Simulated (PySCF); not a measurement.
## Telling isomers of C8H11P apart by NMR

[PySCF 2.14: GFN2-xTB structure; NMR shieldings at PBE0/pcSseg-1/GIAO; one averaged value for each set of equivalent atoms; no solvent; single conformer; non-relativistic Hamiltonian]

Scale: 1H and 13C vs TMS (reference shieldings calculated alike). Splittings of carbon signals by F and P are missing where no couplings were computed. Where no couplings were computed, multiplicities follow the n + 1 count of equivalent neighbours, and m marks all less simple cases (inequivalent or close neighbours, rings, F or P nearby). Shifts are as computed. Against solution values, carbons near 30 ppm lie about +3 ppm off and those near 130 ppm about +5 ppm. Of 1211 compounds with measured shifts, 218 miss one by over three times the rms of a fit or turn the order of signals round; such compounds aren't used in these exercises.

(1) Tabulate the signals of `C=Cp1ccc(C)c1C`, `CP(C)c1ccccc1`, `C=Cc1c[pH]c(C)c1C` and their relative energies.

(2) What is the quickest way to tell C=Cp1ccc(C)c1C from CP(C)c1ccccc1?

(3) What is the quickest way to tell C=Cp1ccc(C)c1C from C=Cc1c[pH]c(C)c1C?

(4) What is the quickest way to tell CP(C)c1ccccc1 from C=Cc1c[pH]c(C)c1C?

Answers

(1) 
| SMILES | carbon types | δC | δH | E rel. (kcal/mol) |
| --- | --- | --- | --- | --- |
| C=Cp1ccc(C)c1C | 2×C 3×CH 1×CH2 2×CH3 | 151.2, 148.8, 146.6, 141.2, 138.4, 126.8, 16.8, 15.3 | 7.09 (m, 1H), 6.76 (m, 1H), 6.65 (m, 1H), 5.69 (m, 1H), 5.61 (m, 1H), 2.25 (m, 3H), 2.15 (s, 3H) | 36.5 |
| CP(C)c1ccccc1 | 1×C 5×CH 2×CH3 | 153.3, 134.4, 133.6, 131.9, 18.5 | 7.60 (m, 2H), 7.53 (m, 2H), 7.47 (m, 1H), 1.30 (m, 6H) | 0.0 |
| C=Cc1c[pH]c(C)c1C | 3×C 2×CH 1×CH2 2×CH3 | 159.6, 150.4, 147.7, 138.7, 128.7, 122.5, 16.6, 15.8 | 6.88 (m, 1H), 6.84 (m, 1H), 6.16 (m, 1H), 5.53 (m, 1H), 5.09 (m, 1H), 2.28 (m, 3H), 2.19 (s, 3H) | 33.9 |

Energies are electronic energies at PBE0/pcSseg-1 on these geometries, without zero-point or thermal terms, each for the one conformer computed, which needn't be the lowest.

(2) Count the carbon signals: 8 against 5. The first has a terminal =CH2 carbon at 126.8 ppm, the second an aromatic CH at 131.9 ppm. Their most deshielded carbons lie at 151.2 and 153.3 ppm. In the proton spectra the most deshielded non-exchanging signals are 7.09 (m, 1H) and 7.60 (m, 2H).

(3) Both give the same number of carbon signals, but DEPT or the intensities differ. The first has a unsaturated ring CH at 151.2 ppm, the second a unsaturated ring carbon (C) at 159.6 ppm.

(4) Count the carbon signals: 5 against 8. The first has an aromatic CH at 133.6 ppm, the second a terminal =CH2 carbon at 122.5 ppm. Their most deshielded carbons lie at 153.3 and 159.6 ppm. In the proton spectra the most deshielded non-exchanging signals are 7.60 (m, 2H) and 6.88 (m, 1H).

Run times: 3 timed runs behind this (PBE0/pcSseg-1 NMR shielding; inputs of 20 atoms) took 49 s to 2.5 min of wall time each, on one thread of Arm Neoverse V2 or Intel Xeon Platinum 8259CL (where recorded). Some hosts were shared with other jobs.
